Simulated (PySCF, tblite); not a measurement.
Isomers of C4H5FO3Si. Level: GFN2-xTB in tblite, geometry and Hessian alike; calculated harmonic values, unscaled, isolated species. The method is semi-empirical: single wavenumbers can be off by several per cent or more. Modes of hydrogen on silicon can be 10 to 20 % off. One conformer each.

Electronic energies: PBE0/pcSseg-1 single points on the GFN2-xTB geometries (PySCF, gas phase).

```tsv
SMILES	electronic energy, lowest = 0 (kcal/mol)
O=C1OCC=C1O[SiH2]F	0.0
C=CC(=O)[Si@H](F)OC=O	12.1
O=C1OCOC=C1[SiH2]F	23.7
O=CC1=C(O[SiH2]O)[C@@H]1F	64.4
```

How do GFN2-xTB zero-point energies change the relative energies?

| SMILES | ZPE (kcal/mol) | of it from modes above 1550 cm⁻¹ | electronic (kcal/mol) | with ZPE, lowest = 0 (kcal/mol) | lowest mode (cm⁻¹) | rings |
| --- | --- | --- | --- | --- | --- | --- |
| O=C1OCC=C1O[SiH2]F | 54.6 | 24.8 | 0.0 | 0.0 | 82 | 1 |
| C=CC(=O)[Si@H](F)OC=O | 53.0 | 28.2 | 12.1 | 10.6 | 18 | 0 |
| O=C1OCOC=C1[SiH2]F | 53.9 | 24.3 | 23.7 | 23.1 | 56 | 1 |
| O=CC1=C(O[SiH2]O)[C@@H]1F | 51.6 | 24.2 | 64.4 | 61.5 | 50 | 1 |

The zero-point energies span 3.0 kcal/mol, from `O=CC1=C(O[SiH2]O)[C@@H]1F` to `O=C1OCC=C1O[SiH2]F`. The order is unchanged.

And how do the electronic energies of GFN2-xTB itself compare?

`O=C1OCC=C1O[SiH2]F` 0.0; `C=CC(=O)[Si@H](F)OC=O` 52.6; `O=C1OCOC=C1[SiH2]F` 41.8; `O=CC1=C(O[SiH2]O)[C@@H]1F` 70.0 kcal/mol, lowest = 0. Against the energies above, taken from the same isomer `O=C1OCC=C1O[SiH2]F`, the largest difference is 40.5 kcal/mol.

What do entropy and thermal enthalpy add at 298.15 K and 1 bar (rigid rotor, harmonic oscillator, one conformer each)?

| SMILES | point group | symmetry number | S (cal/(mol K)) | H − H(0) (kcal/mol) | ZPE + H − H(0) − TS (kcal/mol) |
| --- | --- | --- | --- | --- | --- |
| O=C1OCC=C1O[SiH2]F | Cs | 1 | 92.2 | 6.09 | 33.2 |
| O=C1OCOC=C1[SiH2]F | C1 | 1 | 95.6 | 6.39 | 31.8 |
| O=CC1=C(O[SiH2]O)[C@@H]1F | C1 | 1 | 98.1 | 6.77 | 29.2 |

Not tabulated: `C=CC(=O)[Si@H](F)OC=O` (lowest mode only 18 cm⁻¹).

Wall time of the runs with 14 atoms in the input: PBE0/pcSseg-1 NMR shielding in PySCF (4 runs), 30 to 53 s each. They ran on one thread of various Arm Neoverse processors. The times give a sense of scale. The hosts were shared with other jobs.
